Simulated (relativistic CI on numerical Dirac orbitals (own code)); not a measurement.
# Level scheme of Rg⁴⁴⁺

Method of calculation: Dirac-Coulomb-Breit CI, KLI orbitals optimised for each configuration, model QED, unscaled Slater integrals (own radial code, finite nucleus).

Configuration list (outside the closed core [Kr] 4d10): 4f14.5s2.5p5, 4f14.5s2.5p4.5d, 4f14.5s.5p6, 4f14.5s2.5p4.5f, 4f14.5s.5p5.5d, 4f14.5s2.5p4.5g, 4f14.5s.5p5.5f, 4f14.5s2.5p3.5d.5f, 4f14.5s.5p5.5g, 4f14.5s2.5p4.6s, 4f13.5s2.5p6, 4f14.5s.5p4.5d2, 4f14.5p6.5d, 4f14.5s2.5p4.6p, 4f14.5p6.5f, 4f14.5s2.5p3.5f.6s, 4f14.5s.5p4.5d.6s, 4f14.5p6.6s, 4f14.5s2.5p4.6d, 4f14.5s.5p5.6s, 4f13.5s2.5p5.5d, 4f14.5s2.5p3.5f.5g, 4f14.5s.5p4.5d.5g, 4f14.5p6.5g, 4f14.5p5.5d2, 4f14.5p4.5d3, 4f14.5p4.5d2.5f, 4f14.5p4.5d2.5g, 4f14.5s2.5p3.5d.6s, 4f14.5s2.5p2.5d2.6s, 4f14.5s2.5p2.5d.5f.6s, 4f14.5s.5p3.5d2.6s, 4f14.5s2.5p2.5d.5g.6s, 4f14.5s.5p3.5d.5f.6s, 4f14.5s2.5p3.6s2, 4f14.5s2.5p2.5d.6s2, 4f14.5s2.5p2.5f.6s2, 4f14.5s.5p3.5d.6s2, 4f14.5s2.5p2.5g.6s2, 4f14.5s.5p3.5f.6s2. Double excitations out of closed p, d and f shells are left out; levels of such configurations are missing from the list, as are those of other unlisted configurations, and high levels can miss mixing partners. These lack a partner that the ground configuration has and come out too high: 4f14.5s2.5p4.6s, 4f13.5s2.5p6, 4f14.5s2.5p4.6p, 4f14.5s2.5p4.6d, 4f13.5s2.5p5.5d.

The lowest level is 4f14.5s2.5p5 2P°_3/2, with 100 % of that term; Hund's rules for 4f14.5s2.5p5 give 2P° with J = 3/2, in agreement.

```
No.       Configuration  Term     J  E (10³ cm⁻¹)    %     Next component (%)  Lifetime (s)      jj configuration (%)
  1        4f14.5s2.5p5   2P°   3/2           0.0  100                                                  5p3/2^3 (100)
  2     4f14.5s2.5p4.5d    4D   3/2        1279.5   33                  33 2D      1.22e-10        5p3/2^2 5d3/2 (99)
  3     4f14.5s2.5p4.5d    4D   5/2        1303.3   36                  25 2F      6.28e-11        5p3/2^2 5d3/2 (97)
  4     4f14.5s2.5p4.5d    4P   1/2        1305.7   50                  27 2P      1.12e-11        5p3/2^2 5d3/2 (98)
  5     4f14.5s2.5p4.5d    2F   7/2        1315.1   37                  29 2G      6.06e-03        5p3/2^2 5d3/2 (99)
  6     4f14.5s2.5p4.5d    2D   3/2        1380.4   67                  18 4F      1.10e-10        5p3/2^2 5d3/2 (99)
  7     4f14.5s2.5p4.5d    2F   7/2        1614.1   49                  41 4D      2.72e-06        5p3/2^2 5d5/2 (99)
  8     4f14.5s2.5p4.5d    4F   9/2        1621.9   67                  32 2G      3.13e-06       5p3/2^2 5d5/2 (100)
  9     4f14.5s2.5p4.5d    2P   1/2        1654.2   59                  22 2S      2.50e-12        5p3/2^2 5d5/2 (98)
 10     4f14.5s2.5p4.5d    2D   5/2        1715.1   55                  22 4P      1.25e-10       5p3/2^2 5d5/2 (100)
 11     4f14.5s2.5p4.5d    2P   3/2        1760.9   43                  33 2D      6.83e-13        5p3/2^2 5d5/2 (98)
 12     4f14.5s2.5p4.5d    2D   5/2        1791.3   61                  16 4D      4.81e-13        5p3/2^2 5d5/2 (97)
 13        4f14.5s2.5p5   2P°   1/2        1987.1  100                             4.59e-09       5p1/2 5p3/2^4 (100)
 14         4f14.5s.5p6    2S   1/2        2910.6   91   4 4f14.5s2.5p4.5d 4P      2.62e-13                   5s (91)
 15     4f14.5s2.5p4.5d    4D   1/2        3232.8   81                  15 2P      1.06e-11  5p1/2 5p3/2^3 5d3/2 (98)
 16     4f14.5s2.5p4.5d    4F   3/2        3268.1   34                  32 4D      4.97e-11  5p1/2 5p3/2^3 5d3/2 (97)
 17     4f14.5s2.5p4.5d    4F   5/2        3291.1   50                  37 2F      5.69e-12  5p1/2 5p3/2^3 5d3/2 (99)
 18     4f14.5s2.5p4.5d    2G   7/2        3299.3   59                  25 2F      8.67e-09  5p1/2 5p3/2^3 5d3/2 (99)
 19     4f14.5s2.5p4.5f   2F°   5/2        3323.9   41                 39 4F°      7.38e-13        5p3/2^2 5f5/2 (99)
 20     4f14.5s2.5p4.5f   2D°   3/2        3335.8   39                 36 4D°      7.33e-13        5p3/2^2 5f5/2 (97)
 21     4f14.5s2.5p4.5f   4F°   7/2        3347.8   40                 24 2G°      6.80e-13        5p3/2^2 5f5/2 (89)
 22     4f14.5s2.5p4.5f   4D°   1/2        3357.1   66                 33 2P°      7.30e-13        5p3/2^2 5f5/2 (99)
 23     4f14.5s2.5p4.5f   2G°   9/2        3362.8   35                 30 4G°      5.92e-13        5p3/2^2 5f5/2 (99)
 24     4f14.5s2.5p4.5d    2D   5/2        3403.5   45                  29 2F      1.21e-13  5p1/2 5p3/2^3 5d3/2 (99)
 25     4f14.5s2.5p4.5d    2S   1/2        3406.2   32                  31 2P      8.77e-14  5p1/2 5p3/2^3 5d3/2 (93)
 26     4f14.5s2.5p4.5d    2P   3/2        3408.5   39                  28 2D      1.25e-13  5p1/2 5p3/2^3 5d3/2 (98)
 27     4f14.5s2.5p4.5f   2F°   5/2        3421.5   59                 17 4D°      6.65e-13        5p3/2^2 5f5/2 (87)
 28     4f14.5s2.5p4.5f   2G°   9/2        3427.5   50                 39 4F°      8.48e-13        5p3/2^2 5f7/2 (98)
 29     4f14.5s2.5p4.5f   4G°  11/2        3436.2   67                 33 2H°      7.87e-13       5p3/2^2 5f7/2 (100)
 30     4f14.5s2.5p4.5f   2D°   3/2        3465.0   47                 31 2P°      9.67e-13        5p3/2^2 5f7/2 (98)
 31     4f14.5s2.5p4.5f   2F°   7/2        3496.4   58                 21 2G°      9.11e-13        5p3/2^2 5f7/2 (90)
 32     4f14.5s2.5p4.5f   2D°   5/2        3510.7   47                 33 2F°      9.02e-13        5p3/2^2 5f7/2 (87)
 33     4f14.5s2.5p4.5f   2F°   7/2        3525.4   64                 15 4D°      8.54e-13        5p3/2^2 5f7/2 (99)
 34     4f14.5s2.5p4.5d    4D   7/2        3582.3   46                  38 4F      6.20e-09  5p1/2 5p3/2^3 5d5/2 (99)
 35     4f14.5s2.5p4.5d    2P   3/2        3607.6   50                  20 4P      4.71e-11  5p1/2 5p3/2^3 5d5/2 (99)
 36     4f14.5s2.5p4.5d    2F   5/2        3620.8   46                  18 4P      3.84e-09  5p1/2 5p3/2^3 5d5/2 (99)
 37     4f14.5s2.5p4.5d    2G   9/2        3623.0   67                  32 4F      8.30e-09  5p1/2 5p3/2^3 5d5/2 (99)
 38     4f14.5s2.5p4.5d    2D   5/2        3641.4   51                  32 4P      1.78e-10  5p1/2 5p3/2^3 5d5/2 (99)
 39     4f14.5s2.5p4.5d    2F   7/2        3667.8   73                  14 4F      7.92e-09  5p1/2 5p3/2^3 5d5/2 (99)
 40     4f14.5s2.5p4.5d    2D   3/2        3789.8   65                  16 2P      4.17e-13  5p1/2 5p3/2^3 5d5/2 (96)
 41     4f14.5s2.5p4.5d    2P   1/2        3819.0   64                  31 2S      3.26e-13  5p1/2 5p3/2^3 5d5/2 (95)
 42     4f14.5s2.5p4.6s    4P   5/2        4121.1   68                  32 2D      7.81e-13          5p3/2^2 6s (100)
 43     4f14.5s2.5p4.6s    2P   3/2        4144.2   56                  32 2D      1.28e-13           5p3/2^2 6s (99)
 44      4f14.5s.5p5.5d   4P°   1/2        4185.9   89                  8 4D°      3.32e-13     5s 5p3/2^3 5d3/2 (99)
 45     4f14.5s2.5p4.6s    2S   1/2        4194.9   65                  23 4P      2.43e-13           5p3/2^2 6s (99)
 46      4f14.5s.5p5.5d   4P°   3/2        4225.8   54                 36 4D°      3.16e-13     5s 5p3/2^3 5d3/2 (96)
 47      4f14.5s.5p5.5d   4D°   5/2        4252.8   43                 26 4F°      2.76e-13     5s 5p3/2^3 5d3/2 (98)
 48      4f14.5s.5p5.5d   4F°   7/2        4257.9   46                 44 2F°      2.91e-13     5s 5p3/2^3 5d3/2 (98)
 49      4f14.5s.5p5.5d   2P°   1/2        4341.9   70                 28 4D°      1.25e-13     5s 5p3/2^3 5d3/2 (98)
 50      4f14.5s.5p5.5d   2F°   5/2        4351.3   62                 14 4F°      1.27e-13     5s 5p3/2^3 5d3/2 (98)
 51      4f14.5s.5p5.5d   2D°   3/2        4355.0   53                 18 4F°      1.24e-13     5s 5p3/2^3 5d3/2 (97)
 52      4f14.5s.5p5.5d   4F°   9/2        4527.9   99  1 4f14.5s2.5p4.5f 2G°      3.04e-13     5s 5p3/2^3 5d5/2 (99)
 53      4f14.5s.5p5.5d   2D°   5/2        4572.7   49                 36 4P°      2.80e-13     5s 5p3/2^3 5d5/2 (96)
 54  4f14.5s2.5p3.5d.5f    4I   9/2        4586.7   29                  28 2H                  5p3/2 5d3/2 5f5/2 (98)
 55      4f14.5s.5p5.5d   4D°   7/2        4591.7   60                 34 2F°      3.08e-13     5s 5p3/2^3 5d5/2 (98)
 56     4f14.5s2.5p4.6p   4P°   3/2        4592.3   31                 26 2P°      2.27e-13        5p3/2^2 6p1/2 (99)
 57     4f14.5s2.5p4.6p   2D°   5/2        4599.4   36                 26 4D°      2.27e-13        5p3/2^2 6p1/2 (98)
 58  4f14.5s2.5p3.5d.5f    4H   7/2        4601.0   32                  25 2G                  5p3/2 5d3/2 5f5/2 (98)
 59  4f14.5s2.5p3.5d.5f    4G   5/2        4628.6   50                  21 6H                  5p3/2 5d3/2 5f5/2 (99)
 60      4f14.5s.5p5.5d   2D°   3/2        4630.2   51                 37 2P°      2.17e-13     5s 5p3/2^3 5d5/2 (97)
 61  4f14.5s2.5p3.5d.5f    2I  11/2        4634.9   23                  19 4I                  5p3/2 5d3/2 5f5/2 (92)
 62  4f14.5s2.5p3.5d.5f    4F   3/2        4640.4   26                  25 2D                  5p3/2 5d3/2 5f5/2 (98)
 63  4f14.5s2.5p3.5d.5f    4D   1/2        4642.0   44                  32 2P                  5p3/2 5d3/2 5f5/2 (98)
 64  4f14.5s2.5p3.5d.5f    2F   5/2        4644.6   23                  20 4F                  5p3/2 5d3/2 5f5/2 (96)
 65  4f14.5s2.5p3.5d.5f    2G   7/2        4659.3   21                  20 2F                  5p3/2 5d3/2 5f5/2 (93)
 66     4f14.5s2.5p4.6p   2P°   1/2        4662.8   73                 19 4D°      2.29e-13        5p3/2^2 6p1/2 (99)
 67      4f14.5s.5p5.5d   2F°   7/2        4669.1   73                 17 4F°      1.31e-13     5s 5p3/2^3 5d5/2 (99)
 68  4f14.5s2.5p3.5d.5f    4G   7/2        4700.4   25                  22 2G                  5p3/2 5d3/2 5f5/2 (88)
 69  4f14.5s2.5p3.5d.5f    4G   5/2        4700.5   28                  23 2F                  5p3/2 5d3/2 5f5/2 (96)
 70      4f14.5s.5p5.5d   2D°   5/2        4702.2   57                 27 2F°      1.41e-13     5s 5p3/2^3 5d5/2 (98)
```

Energies count from the lowest computed level; ° marks odd parity; lifetimes are radiative, by E1, M1, E2, M2, E3 decay to levels of this space only; some are left blank where a channel outside the calculation adds to the decay or the decay crosses a small, uncertain gap. Filled j subshells are mostly left out of the jj labels.

The mean weight of the leading LS term, summed over parents, in these 70 levels is 53 %, and that of the leading jj configuration (from the same eigenvectors) 97 %, so jj coupling describes them better and the LS labels are nominal.

At this charge energies of transitions that change n are usually good to better than 1 %, and those within a shell (Δn = 0) to a few per cent.

LS names give the leading component of a level, which can be under half, so a name can repeat, a term be missing and a line seem to break the LS rules.

Time and hardware: the run behind this took 12 s (wall time) on one thread of Intel Xeon Platinum 8375C (Ice Lake). The host was shared, so the time is rough.
